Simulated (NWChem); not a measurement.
|  | SMILES | formula | geometry optimised at |
|---|---|---|---|
| A | CNB(N)O | CH7BN2O | PBE-D3(BJ)/def2-SVP |
| B | C#CC(C#C)N | C5H5N | PBE0/def2-SVP |
| C | [OH][Sc]([OH])[Br] | ScH2O2Br | PBE0/def2-SVP |
| D | [NH]=[Cr](=[NH])([OH])[OH] | CrN2H4O2 | PBE0/def2-SVP |

### Question
Rank by dipole moment, lowest first, as NWChem gives it at PBE/3-21G. Flexible species stand in one conformer each, which need not be the lowest.

### Answer
B (1.34 D), A (1.64 D), D (2.12 D), C (5.48 D)
